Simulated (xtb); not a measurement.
xtb input (GFN1-xTB):

```bash
xtb mol.xyz --gfn 1 --sp --chrg 0 --uhf 1
```
mol.xyz:
```
4

Mo     0.10434019    -0.33647491     0.07782385
O      1.77489818    -0.50911128    -0.07707469
O     -0.42476405    -0.80091449     1.61043777
Cl    -0.89313888     1.44777367    -0.91385331
```

End of the output:

```
         :::::::::::::::::::::::::::::::::::::::::::::::::::::
         ::                     SUMMARY                     ::
         :::::::::::::::::::::::::::::::::::::::::::::::::::::
         :: total energy             -15.789079657709 Eh    ::
         :: gradient norm              0.062762337896 Eh/a0 ::
         :: HOMO-LUMO gap              1.434611818102 eV    ::
         ::.................................................::
         :: SCC energy               -15.847917567995 Eh    ::
         :: -> electrostatic           0.204410472240 Eh    ::
         :: repulsion energy           0.060205626103 Eh    ::
         :: dispersion energy         -0.001367715818 Eh    ::
         :: halogen bond corr.         0.000000000000 Eh    ::
         :: add. restraining           0.000000000000 Eh    ::
         :: total charge               0.000000000000 e     ::
         :::::::::::::::::::::::::::::::::::::::::::::::::::::

           -------------------------------------------------
          |                Property Printout                |
           -------------------------------------------------

    * Orbital Energies and Occupations

         #    Occupation            Energy/Eh            Energy/eV
      -------------------------------------------------------------
         1        2.0000           -0.9643697             -26.2418
         2        2.0000           -0.7592623             -20.6606
         3        2.0000           -0.7450815             -20.2747
         4        2.0000           -0.5585944             -15.2001
         5        2.0000           -0.5469325             -14.8828
         6        2.0000           -0.5409771             -14.7207
         7        2.0000           -0.5376711             -14.6308
         8        2.0000           -0.5299530             -14.4208
         9        2.0000           -0.5234127             -14.2428
        10        2.0000           -0.5141321             -13.9902
        11        2.0000           -0.5098800             -13.8745
        12        2.0000           -0.5006550             -13.6235
        13        1.0000           -0.4033023             -10.9744 (HOMO)
        14                         -0.3505813              -9.5398 (LUMO)
        15                         -0.3136855              -8.5358
        16                         -0.2471621              -6.7256
        17                         -0.2385594              -6.4915
Note: The following floating-point exceptions are signalling: IEEE_DENORMAL
normal termination of xtb
        18                         -0.1525456              -4.1510
        19                         -0.0889610              -2.4208
        20                         -0.0886512              -2.4123
        21                         -0.0759806              -2.0675
        22                         -0.0643485              -1.7510
        23                         -0.0556653              -1.5147
        24                          0.1490469               4.0558
       ...                                ...                  ...
        26                          0.2918574               7.9418
      -------------------------------------------------------------
                  HL-Gap            0.0527210 Eh            1.4346 eV
             Fermi-level           -0.4144597 Eh          -11.2780 eV

  Mulliken/CM5 charges         n(s)   n(p)   n(d)
     1Mo    1.52010  2.03686   0.728  0.997  2.755
     2O    -0.63017 -0.85365   1.700  4.930  0.000
     3O    -0.63017 -0.85365   1.700  4.930  0.000
     4Cl   -0.25976 -0.32957   1.882  5.388 -0.010

Wiberg/Mayer (AO) data.
largest (>0.10) Wiberg bond orders for each atom

 ---------------------------------------------------------------------------
     #   Z sym  total        # sym  WBO       # sym  WBO       # sym  WBO
 ---------------------------------------------------------------------------
     1  42 Mo   5.320 --     3 O    2.075     2 O    2.075     4 Cl   1.170
     2   8 O    2.219 --     1 Mo   2.075
     3   8 O    2.219 --     1 Mo   2.075
     4  17 Cl   1.270 --     1 Mo   1.170
 ---------------------------------------------------------------------------

Topologies differ in total number of bonds
Writing topology from bond orders to xtbtopo.mol

 dipole moment from electron density (au)
     X       Y       Z
  -1.3685  -0.0366  -1.7901  total (Debye):    5.728

           -------------------------------------------------
          | TOTAL ENERGY              -15.789079657709 Eh   |
          | GRADIENT NORM               0.062762337896 Eh/α |
          | HOMO-LUMO GAP               1.434611818102 eV   |
           -------------------------------------------------

------------------------------------------------------------------------
------------------------------------------------------------------------
 total:
 SCF:
```
